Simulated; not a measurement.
Consider the redistribution: `[F][InH][SH]` + `N#COBO` → `N#C[O][InH][F]` + `OBS`.

Gas-phase electronic energies from the program, PBE0-D4/def2-TZVP geometries. CBS: MP2 limit from def2 TZ/QZ plus the TZ coupled-cluster correction, frozen cores. Functionals use def2-TZVPP. Elements past krypton have def2 core potentials. For In outer-core shells are correlated without core-valence functions, which leaves a few kJ/mol of doubt a bond. One conformer a species, not always the lowest.

```
        level  ΔE (kcal/mol)
      LC-ωPBE           19.2
CCSD/def2-SVP           20.2
```

Q: What does CCSD(T)/CBS give? (An estimate is asked.)

A: Computed: +19.7 kcal/mol. The listed levels differ from it by -0.5, 0.5 kcal/mol.

Largest T1 diagnostic among the species: 0.017.

In def2-TZVPP, CCSD(T) changes the Hartree–Fock value by −2.5 kcal/mol (the triples alone add −0.7 kcal/mol) and MP2 changes it by −2.5 kcal/mol. From r2SCAN to r2SCAN0 (25 % exact exchange), in def2-TZVPP and without D4, ΔE moves by +1.6 kcal/mol. Leaving LDA and LC-ωPBE aside and taking each functional with its dispersion term where it has one, the values, not all of them listed here, spread over 4.9 kcal/mol, from revPBE-D4 to BHLYP-D4. LDA lies +2.8 kcal/mol from PBE without D4.

CCSD(T)/CBS has its own doubt, a few kJ/mol and more with outer-core shells, so smaller differences from it don't rank the levels.

Wall times of runs on species here (5 to 7 atoms): revPBE-D4/def2-TZVPP single point (4 runs), 0.65 to 2.6 s each; BHLYP-D4/def2-TZVPP single point (4 runs), 0.95 to 3.7 s each; CCSD(T)/def2-SVP single point (4 runs), 0.5 to 8 s each; PBE0-D4/def2-TZVP vibrational analysis (4 runs), 20 s to 2.2 min each. They ran on 2 threads of AMD EPYC 7R13 or Arm Neoverse V1 (where recorded). Some hosts were shared, so the times are rough. The program was a development build.
